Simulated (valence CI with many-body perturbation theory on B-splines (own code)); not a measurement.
# Cf XXVIII: calculated level list

Computed by valence CI with perturbative core correlation (CI+MBPT): three valence electrons over a frozen Dirac-Fock core [Xe] 4f14, a basis of 7 s, 7 p, 8 d, 6 f, 4 g, 1 h functions for each j, with the one-electron correlation potential Σ1 (screened to all orders), the two-electron term Σ2, the three-electron term Σ3, Breit, model QED; selected single and double excitations, second order for the rest (own B-spline code, finite nucleus).

No measured spectrum was set against this ion. As an estimate, large intervals hold to a few tenths of a per cent, small ones and those within an open d or f shell to about a per cent. Only levels of the ground parity were solved; by the run's estimate the other parity begins above the list, which can be wrong where configurations are misplaced.

Levels 1 to 19 of 19, with energies above the lowest level, (5d3/2^3) J=3/2. "Leading %" is the weight of the configuration and term that name the level; weights of strongly mixed levels are sums over their largest components and can fall short. In the jj column 3d3/2^4 stands for four electrons in 3d with j = 3/2. Lifetimes count E1, E2, E3, M1 and M2 decay at the calculated energies, and are blank where another channel may lead or the interval is too uncertain; long ones can be off by a factor of two.

```csv
No.,Configuration,Term,J,E (cm⁻¹),Leading %,g,Lifetime,Leading jj
1,5d3,4F,3/2,0,45,0.722,,5d3/2^3 (98 %)
2,5d3,4F,5/2,117310,82,1.059,25.9 μs,5d3/2^2 5d5/2 (99 %)
3,5d3,4P,3/2,128720,39,1.185,32.8 μs,5d3/2^2 5d5/2 (99 %)
4,5d3,2G,7/2,138450,49,1.047,5.74 ms,5d3/2^2 5d5/2 (97 %)
5,5d3,2H,9/2,139370,47,1.041,,5d3/2^2 5d5/2 (99 %)
6,5d3,4P,1/2,139510,58,1.829,85.8 μs,5d3/2^2 5d5/2 (100 %)
7,5d3,2D,5/2,184190,43,1.253,223 μs,5d3/2^2 5d5/2 (96 %)
8,5d3,4F,7/2,253300,66,1.125,14.0 μs,5d3/2 5d5/2^2 (98 %)
9,5d3,4F,9/2,263340,51,1.139,24.2 μs,5d3/2 5d5/2^2 (98 %)
10,5d3,4P,3/2,271400,41,1.121,11.9 μs,5d3/2 5d5/2^2 (99 %)
11,5d3,2P,1/2,277160,58,1.503,18.2 μs,5d3/2 5d5/2^2 (100 %)
12,5d3,4P,5/2,279540,41,1.298,22.6 μs,5d3/2 5d5/2^2 (96 %)
13,5d3,2H,11/2,282800,100,1.089,59.2 μs,5d3/2 5d5/2^2 (100 %)
14,5d3,2D,5/2,297220,46,1.095,37.4 μs,5d3/2 5d5/2^2 (98 %)
15,5d3,2F,7/2,298920,78,1.092,46.0 μs,5d3/2 5d5/2^2 (98 %)
16,5d3,2D,3/2,337160,79,0.889,22.2 μs,5d3/2 5d5/2^2 (96 %)
17,5d3,2G,9/2,398680,50,1.166,11.8 μs,5d5/2^3 (99 %)
18,5d3,2D,3/2,424010,43,1.138,11.2 μs,5d5/2^3 (96 %)
19,5d3,2D,5/2,445040,60,1.171,9.05 μs,5d5/2^3 (97 %)
```

The ionisation energy to 5d2 3F_2 of the next ion comes out as 779.43 eV (NIST: 778 ± 4 eV (theoretical)). All 19 levels together are meant to be complete up to 462840 cm⁻¹.

The run behind this took 85 s of wall time on one thread of Arm Neoverse N1. The host was shared, so the time is rough.
